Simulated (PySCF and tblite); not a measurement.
Results of a calculation; reference values are marked as such.
System: C₆H₁₁NS, numbered as in [CH3:1][NH:2]/[C:3]([CH3:4])=[CH:5]/[C:6]([CH3:7])=[S:8].

For the rotation about the C3–C5 bond (torsion N2–C3–C5–C6 from -180° to -17°, rising): electronic barrier 29.46 kcal/mol, zero-point change -1.81 kcal/mol, thermal and entropy terms at 200 K a further 0.16 kcal/mol (symmetry numbers apart). The minimum is Cs, the saddle C1. Level: revPBE/pcSseg-1 + D3(BJ) on GFN2-xTB stationary points, with GFN2-xTB thermal terms. Rate constants are transition-state-theory values, counting equivalent paths, without tunnelling. Run with tblite and PySCF.

Problem. How many equivalent paths lead out of the minimum?

Solution. 2: the symmetry number of the minimum is 1, that of the saddle displaced along its mode 1, and the displaced saddle is chiral while the minimum is not, which doubles the count.

Problem. Work out the rate at 200 K.

Solution. ΔG‡ = 27.81 kcal/mol; k_B T/h = 4.2×10¹² s⁻¹; exp(−ΔG‡/RT) = 4.1×10⁻³¹; times 2 gives k = 3.4×10⁻¹⁸ s⁻¹.

The calculation behind this (19 atoms in its input) took 2.4 min (wall time) on one thread of AMD EPYC 9R14, with a peak memory of 0.74 GiB. The host was shared with other jobs.
